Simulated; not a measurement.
Consider the substitution at a C–Si bond: `C[Si]1([SiH3])BO1` + `S[SiH2][SeH]` → `C[Se][SiH2]S` + `[SiH3][SiH]1BO1`.

Gas-phase electronic energies from the program, PBE0-D4/def2-TZVP geometries. CBS: MP2 limit from def2 TZ/QZ plus the TZ coupled-cluster correction, frozen cores. DFT in def2-TZVPP. B3LYP here is the variant with VWN-RPA as its local correlation; programs differ in this. For Se outer-core shells are correlated without core-valence functions, which leaves a few kJ/mol of doubt a bond. Scalar relativity is left out up to krypton. One conformer a species, not always the lowest.

```
             level  ΔE (kJ/mol)
           ωB97M-V         47.5
            B2PLYP         44.0
              PBE0         46.8
             B3LYP         44.6
     HF/def2-TZVPP         45.4
SCS-MP2/def2-TZVPP         41.1
     HF/def2-QZVPP         45.7
SCS-MP2/def2-QZVPP         42.1
```

Task: What does CCSD(T)/CBS give? (An estimate is asked.)

Result: the program gave: +44.8 kJ/mol. The listed levels differ from it by 2.7, -0.8, 2.0, -0.2, 0.6, -3.7, 0.9, -2.7 kJ/mol.

Largest T1 diagnostic among the species: 0.017.

CCSD(T)/CBS has its own doubt, a few kJ/mol and more with outer-core shells, so smaller differences from it don't rank the levels.

Wall-clock times of runs on species here (7 to 12 atoms): PBE0-D4/def2-TZVPP single point (4 runs), 2.7 to 4.3 s each on 2 to 4 threads; PBE0-D4/def2-TZVP vibrational analysis (2 runs), 1.8 to 1.9 min each on 2 threads. They ran on Arm Neoverse V1 or Arm Neoverse V2. The hosts were shared with other jobs. The program was a development build.
